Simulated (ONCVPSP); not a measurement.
## Logarithmic derivatives: iridium, ONCV

ONCVPSP 4.0.1 input, shortened (lines: element, Z, core and valence counts, functional; n l f; lmax; l rc ep ncon nbas qcut; lloc lpopt rc5 dvloc0; l nproj debl; icmod fcfact rcfact), LDA (Perdew-Wang 92), scalar-relativistic:

```
  Ir 77.00   10    5  -001012      upf
    1    0    2.00
    2    0    2.00
    2    1    6.00
    3    0    2.00
    3    1    6.00
    3    2   10.00
    4    0    2.00
    4    1    6.00
    4    2   10.00
    4    3   14.00
    5    0    2.00
    5    1    6.00
    5    2    7.00
    6    0    1.50
    6    1    0.50
    2
    0    1.80    0.00    5   10    6.00
    1    1.80    0.00    4    9    9.60
    2    1.75    0.00    5   10    7.70
    2    5    1.75    0.00
    0    2    2.70
    1    3    3.80
    2    0    3.50
    1    0.30    0.00
```

The phase is arctan(r·R′/R) of the radial function R(r), unwrapped; energies in Ha, scanned from -5 to 5 Ha. A pole is an energy at which the radial function vanishes at the test radius. The pseudo phase is shifted by a multiple of π to meet the all-electron one at the reference energy, and phase errors are pseudo minus all-electron; the curves can meet again beyond the range given. Levels narrower than the energy grid can be missing from the lists of poles.

Task: For each channel, where are the poles, and over which energies does the pseudopotential scatter like the atom?

Result:

| channel | radius (bohr) | reference energy (Ha) | poles, all-electron | poles, pseudo | unbroken range about the reference energy with phases within 0.05 rad | phase error 1 Ha above the reference energy (rad) |
| --- | --- | --- | --- | --- | --- | --- |
| s | 1.83 | -0.27 | -3.49, 4.29 | -3.49, 4.46 | the whole range | +0.002 |
| p | 1.83 | -0.07 | -1.68 | -1.68 | the whole range | +0.000 |
| d | 1.78 | -0.30 | 0.92 | 0.90 | below 2.8 | -0.002 |

Phases in the s channel:

```csv
E (Ha),all-electron,pseudo
-4.96,1.272,1.272
-4.48,1.189,1.190
-4.00,0.728,0.730
-3.52,-1.547,-1.547
-3.04,-1.741,-1.740
-2.56,-1.822,-1.821
-2.08,-1.894,-1.893
-1.60,-1.983,-1.982
-1.12,-2.118,-2.118
-0.64,-2.364,-2.364
-0.16,-2.867,-2.867
0.32,-3.610,-3.609
0.80,-4.100,-4.097
1.28,-4.337,-4.334
1.76,-4.465,-4.461
2.24,-4.545,-4.541
2.72,-4.600,-4.595
3.20,-4.642,-4.636
3.68,-4.676,-4.669
4.16,-4.705,-4.697
4.64,-4.732,-4.722
```

Time and hardware: the ONCVPSP run behind this took 4.2 s of wall time on one thread (processor not recorded).
